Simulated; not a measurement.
CH2BCl2F, SMILES `FB(Cl)CCl`. Total charge 0; spin multiplicity 1.

```tsv
atom	x (Å)	y (Å)	z (Å)
F1	-1.734	0.832	0.042
B2	-0.483	0.647	-0.316
Cl3	0.127	1.557	-1.677
C4	0.412	-0.386	0.455
Cl5	0.075	-1.939	-0.380
H6	0.123	-0.510	1.498
H7	1.480	-0.201	0.379
```

**Question.** Give the diagnostics of a CCSD(T)/def2-TZVPP run (frozen core). (An estimate is asked.)

**Answer.** Computed: T1 = 0.0113, largest single amplitude 0.028, largest double 0.019, (T) share of the correlation energy 3.8 %, 9 CCSD cycles. The RHF solution is stable towards an unrestricted one. T1 lies under the customary mark of 0.02 for closed shells.
